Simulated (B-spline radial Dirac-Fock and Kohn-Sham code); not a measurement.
# Scattering functions of Am⁹⁰⁺

System: the Am⁹⁰⁺ ion in the configuration [He] 2s2 2p1.

Input file task.json (cfg lists n, l and occupation; rrms is the nuclear radius in fm):

```json
{"items": [{
  "Z": 95,
  "q": 90,
  "cfg": [[1, 0, 2], [2, 0, 2], [2, 1, 1]],
  "A": 243,
  "rrms": 5.9048,
  "do": ["scatter"],
  "s": [0.0, 0.08, 0.09, 0.11, 0.13, 0.15, 0.18, 0.22, 0.26, 0.31, 0.37, 0.44, 0.53, 0.63, 0.75, 0.9, 1.07, 1.28, 1.53, 1.82, 2.17, 2.59, 3.09],
  "pz": [0, 0.1, 0.14, 0.2, 0.28, 0.4, 0.57, 0.8, 1.1, 1.6, 2.3, 3.2, 4.6, 6.5, 9.2, 13.0, 18.0, 26.0, 37.0, 52.0, 74.0],
  "hv_scatter": [1000, 2000, 5000, 8047.8, 10000, 50000, 200000, 500000]
}]}
```

Run with: `python xray_run.py task.json out`

These are calculated numbers from a radial finite-basis atomic code; the model is Dirac-Fock orbitals of the configuration average with a finite nucleus. f₀ is the Fourier transform of the spherical electron density, S the Waller-Hartree incoherent function, and s = sin θ/λ. The electron scattering factor follows from the Mott-Bethe formula f_e = 0.023934 Å⁻¹·(Z − f₀)/s².

```tsv
s (Å⁻¹)	f₀	S	f_e (Å)
0	5.000	0.000	–
0.08	5.000	0.001	336.574
0.09	4.999	0.001	265.935
0.11	4.999	0.001	178.023
0.13	4.999	0.002	127.461
0.15	4.998	0.003	95.738
0.18	4.998	0.004	66.485
0.22	4.996	0.006	44.507
0.26	4.995	0.008	31.867
0.31	4.993	0.012	22.417
0.37	4.990	0.017	15.736
0.44	4.986	0.023	11.128
0.53	4.980	0.034	7.670
0.63	4.971	0.048	5.429
0.75	4.959	0.068	3.831
0.9	4.941	0.097	2.661
1.07	4.918	0.136	1.883
1.28	4.883	0.193	1.316
1.53	4.834	0.272	0.922
1.82	4.768	0.377	0.652
2.17	4.675	0.522	0.459
2.59	4.548	0.715	0.323
3.09	4.378	0.965	0.227
```

f₀ starts at the number of electrons, 5. The sum of ⟨r²⟩ over the electrons is 0.009907 bohr². For an ion f_e diverges as s goes to zero, because of the net charge.
